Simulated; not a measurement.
Neutral berkelium inside a hard spherical wall (all orbitals vanish at R), configuration held at [Rn] 5f9 7s2 and not refilled when levels cross. Method: scalar-relativistic Kohn-Sham, PBE, spin-unpolarised, spherical densities, point nucleus; computed with a radial shooting solver on a logarithmic mesh with Libxc functionals. Eigenvalues in eV, with the zero of energy where the potential of the charges vanishes at infinity; a dash marks a level that is unbound or too diffuse for the functional's potential to be trusted. A positive occupied level is held by the wall or, in an anion where self-interaction has pushed it up, behind a barrier. The pressure on the wall is -dE/dV.

| R (bohr) | E (hartree) | kinetic (hartree) | e(6s) | e(6p) | e(7s) | e(5f) | e(6d, empty) | e(7p, empty) | pressure (GPa) |
|---|---|---|---|---|---|---|---|---|---|
| free | -32077.4485 | 38747.618 | -54.456 | -23.735 | -3.938 | -3.577 | -0.897 | -0.892 | 0 |
| 15 | -32077.4485 | 38747.618 | -54.454 | -23.734 | -3.937 | -3.575 | -0.892 | -0.865 | 0.000129 |
| 10 | -32077.4464 | 38747.639 | -54.327 | -23.607 | -3.831 | -3.450 | -0.732 | -0.448 | 0.0472 |
| 8 | -32077.4341 | 38747.730 | -53.901 | -23.189 | -3.421 | -3.032 | -0.263 | 0.546 | 0.505 |
| 4 | -32076.5565 | 38751.729 | -46.731 | -16.522 | 10.262 | 4.351 | 9.143 | 23.629 | 168 |
| 3 | -32073.5842 | 38764.446 | -35.345 | -4.803 | 42.148 | 17.225 | 26.850 | 67.900 | 1680 |
| 2 | -32050.3121 | 38850.475 | 15.314 | 58.697 | 207.72 | 69.926 | 116.59 | 267.26 | 36300 |

Cost: 7 timed runs behind this took 0.23 to 0.29 s of wall time each (median 0.28 s), on one thread (processor not recorded).
